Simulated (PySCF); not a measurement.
GeH₆O₂Si. Atoms are numbered in the order given.

```xyz
10

O      1.8387     0.2623     0.5143
Ge     0.5862    -0.7795    -0.1824
O     -0.8435     0.2113    -0.5276
Si    -1.7246     1.3156     0.3458
H      2.1660     0.9273    -0.1011
H      1.0046    -1.3625    -1.5388
H      0.2700    -1.7946     0.9191
H     -3.0753     1.4285    -0.2754
H     -1.0688     2.6589     0.3271
H     -1.8717     0.8776     1.7695
```
Charge 0, spin multiplicity 1.

Geometry optimised at PBE0-D3(BJ)/def2-SVP. This is a generated structure with no PubChem entry under its InChIKey; it may be hypothetical. Other conformers were not sampled.

Computed with r2SCAN/def2-TZVP run with PySCF.

ESP charges are fitted to the potential on shells at 1.4 to 2.0 van der Waals radii. Atomic charges (e):

| atom | meta-Löwdin | ESP fit | Löwdin | Mulliken | IAO |
|---|---|---|---|---|---|
| O1 | -0.73 | -0.64 | -0.24 | -0.56 | -0.77 |
| Ge2 | 0.96 | 0.56 | 0.34 | 0.53 | 1.06 |
| O3 | -0.82 | -0.40 | ? | -0.51 | -0.86 |
| Si4 | 0.74 | 0.38 | ? | 0.38 | 0.87 |
| H5 | 0.34 | 0.41 | 0.17 | 0.32 | 0.36 |
| H6 | -0.08 | -0.06 | -0.06 | 0.00 | -0.11 |
| H7 | -0.07 | -0.02 | -0.05 | 0.01 | -0.10 |
| H8 | -0.11 | -0.08 | ? | -0.05 | -0.14 |
| H9 | -0.12 | -0.08 | ? | -0.06 | -0.16 |
| H10 | -0.12 | -0.08 | ? | -0.06 | -0.16 |

Problem. Fill in the missing entries. (An estimate is asked for; the answer gives what the named calculation found.)

Solution. 
- O3, Löwdin: -0.14
- Si4, Löwdin: 0.14
- H8, Löwdin: -0.05
- H9, Löwdin: -0.06
- H10, Löwdin: -0.05
